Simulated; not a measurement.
`CB(F)O[SiH3]` + NH₃ → `CB(N)O[SiH3]` + H–F  (ligand exchange at a B–F bond)

Program: an electronic-structure code. Geometries: PBE0-D4/def2-TZVP. ΔE: electronic, gas phase. CBS: MP2 limit from def2 TZ/QZ plus the TZ coupled-cluster correction, frozen cores. This one scheme is used for every species. Functionals use def2-TZVPP. One conformer a species, not always the lowest.

```
        level  ΔE (kJ/mol)
      PBE0-D4         37.3
     PBE-QIDH         39.3
          PBE         42.6
CCSD/def2-SVP         51.0
```

Q: What does CCSD(T)/CBS give? (An estimate is asked.)

A: Computed: +38.1 kJ/mol. The listed levels differ from it by -0.8, 1.2, 4.5, 12.9 kJ/mol.

Largest T1 diagnostic among the species: 0.012.

The D4 term adds −7.6 kJ/mol with B3LYP and −4.2 kJ/mol with PBE0; it sums over pairs of atoms, weighted by their polarisabilities, and B3LYP, whose exchange is more repulsive, gets the larger term. At CCSD(T), def2-SVP lies +11.7 kJ/mol from the extrapolated value and def2-TZVPP +2.9 kJ/mol.

B3LYP here is the variant with VWN-RPA as its local correlation; programs differ in this.

CCSD(T)/CBS has its own doubt, a few kJ/mol and more with outer-core shells, so smaller differences from it don't rank the levels.

Wall times of runs on species here (2 to 13 atoms): PBE0-D4/def2-TZVPP single point (4 runs), 0.15 to 3.2 s each; CCSD(T)/def2-TZVPP single point (4 runs), 0.25 s to 3.3 min each. They ran on 2 to 4 threads of AMD EPYC 7R13 or Arm Neoverse V1 (where recorded). Some hosts were shared, and the program was a development build.
